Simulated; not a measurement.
Two structures of CH8AlNSi, closed shell, reached by relaxing down either side of one saddle point (PBE0-D4/def2-TZVP). Energies are electronic, without zero-point energy. Program: an electronic-structure code. Basis: def2-TZVPP and def2-QZVPP. Cores are frozen in the correlated methods. Extrapolation: Hartree–Fock as exp(−7.88 √X), correlation as X^−2.97. First:

```tsv
atom	x (Å)	y (Å)	z (Å)
Al1	-0.2878	0.0529	-0.1618
Si2	1.6579	-1.2661	0.5479
N3	-1.4442	-0.7703	-1.2209
H4	-1.3498	-1.7216	-1.5384
C5	-0.6110	1.9033	0.3682
H6	1.6445	-2.6540	-0.0010
H7	2.9427	-0.6417	0.1131
H8	1.7361	-1.3896	2.0340
H9	-2.2872	-0.3630	-1.5937
H10	-1.5285	2.3079	-0.0672
H11	0.2176	2.5505	0.0634
H12	-0.6905	1.9918	1.4565
```

Second:

```
12
angstrom
Al -1.2696 0.3559 -0.6810
Si 1.5471 -1.3459 0.4788
N -2.4025 -0.3216 -1.6581
H 0.2683 -1.2004 -0.3052
C -0.4375 1.7456 0.3833
H 2.0429 -2.7265 0.2734
H 2.5178 -0.3483 -0.0307
H 1.2444 -1.0940 1.9076
H -2.6777 -1.1498 -2.1508
H -1.0449 2.6526 0.3408
H 0.5610 1.9877 0.0122
H -0.3492 1.4447 1.4298
```

(1) Which bonds change from the first to the second?

(2) Give the saddle point's structure and its height above each. (To be estimated.)

T1 diagnostic: at most 0.021.

## Answers

(1) CH₈AlNSi ([CH3][Al]([NH2])[SiH3]) → CH₄AlN ([CH3][Al][NH]) + SiH₄; bonds formed: Si2–H4; bonds broken: Al1–Si2, N3–H4.

(2) Computed: 75.46 kcal/mol above the first and 13.71 kcal/mol above the second (CCSD(T) at an estimated basis limit (MP2 extrapolated from triple and quadruple zeta, plus CCSD(T) − MP2 in triple zeta)).
Al1  (-0.863, 0.298, -0.422)
Si2  (1.287, -1.336, 0.251)
N3  (-1.533, -0.916, -1.364)
H4  (-0.116, -1.330, -0.668)
C5  (-0.465, 1.947, 0.522)
H6  (1.599, -2.781, 0.114)
H7  (2.412, -0.533, -0.301)
H8  (1.152, -1.011, 1.700)
H9  (-2.305, -1.173, -1.957)
H10  (-1.164, 2.730, 0.214)
H11  (0.550, 2.292, 0.307)
H12  (-0.555, 1.812, 1.603)
(Å)

Labels in which every atom is bracketed show which atoms are joined, not bond orders.

For scale, one of the runs: CCSD(T)/def2-TZVPP, 258 basis functions, launched by `dft run in.yaml --threads 4 --pin off --events-out ev --progress --plain --max-ram 9574MiB`. The run took 2.2 min on 4 CPU threads of an Intel Xeon (shared host), with 5.5 GiB of host memory at its peak.
